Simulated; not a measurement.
`N=CB[SiH3]` + `BO` → `BOB[SiH3]` + `C=N` at 700 K and 1 bar (ligand exchange at a B–C bond).

Isolated molecules relaxed with PBE0-D4/def2-TZVP; ΔE leaves out vibrations. CCSD(T)/CBS is the MP2 limit (def2-TZVPP, def2-QZVPP) plus CCSD(T) − MP2 in def2-TZVPP, frozen cores. This one scheme is used for every species. Each species was taken in one conformer, which may not be the lowest.

| species | CCSD(T)/CBS energy (Eh) | H − E (kJ/mol) | S (J/(mol·K)) |
| --- | --- | --- | --- |
| `N=CB[SiH3]` | -410.16748 | 249.5 | 448.0 |
| `BO` | -101.80414 | 126.4 | 277.4 |
| `BOB[SiH3]` | -417.48760 | 239.4 | 450.0 |
| `C=N` | -94.52360 | 135.6 | 268.6 |

H − E and S are ideal-gas, rigid-rotor, harmonic terms from PBE0-D4/def2-TZVP, for one conformer and one mirror image of each species. 1 Eh = 2625.50 kJ/mol, R = 8.31446 J/(mol·K).

Question: By hand: ΔE, ΔH, ΔS and ΔG.

Answer: ΔE = (-417.48760) + (-94.52360) − (-410.16748) − (-101.80414) = -0.03958 Eh = -103.9 kJ/mol. Δ(H − E) = 239.4 + 135.6 − 249.5 − 126.4 = -0.9, so ΔH = -104.8 kJ/mol. ΔS = 450.0 + 268.6 − 448.0 − 277.4 = -6.8 J/(mol·K). ΔG = -104.8 − 700 × (-6.8)/1000 = -100.0 kJ/mol.

Question: By hand: the equilibrium constant, and the temperature at which ΔG would vanish if ΔH and ΔS stayed fixed.

Answer: log₁₀ K = −ΔG/(RT ln 10) = 7.5. ΔG = 0 at ΔH/ΔS = 15412 K, far beyond where these terms or the molecules hold.

The number of gas molecules stays the same, so ΔS is small and ΔH decides. A doubt of 5 kJ/mol in ΔE shifts log₁₀ K by 0.4 here. Other conformers and mirror images would add mixing entropy, several J/(mol·K) or more a flexible species. Modes under 60 cm⁻¹, often nearly free rotors, make the harmonic entropy too high. These are equilibria of isolated gas molecules and say nothing of rates. Largest T1 diagnostic: 0.014 (customary marks: 0.02 for closed shells, 0.045 for open ones).

Wall-clock times of runs on species here (5 to 10 atoms): PBE0-D4/def2-TZVPP single point (4 runs), 0.65 to 5.5 s each; CCSD(T)/def2-QZVPP single point (2 runs), 21 to 37 s each; MP2/def2-QZVPP single point (2 runs), 22 to 45 s each; PBE0-D4/def2-TZVP relaxation (4 runs), 3.9 s to 2.4 min each; CCSD(T)/def2-TZVPP single point (4 runs), 2.5 s to 2.6 min each; PBE0-D4/def2-TZVP vibrational analysis (4 runs), 11 s to 4 min each. They ran on 2 threads of Arm Neoverse N1 or Arm Neoverse V1 (where recorded). Some hosts were shared, so the times are rough. The program was a development build.
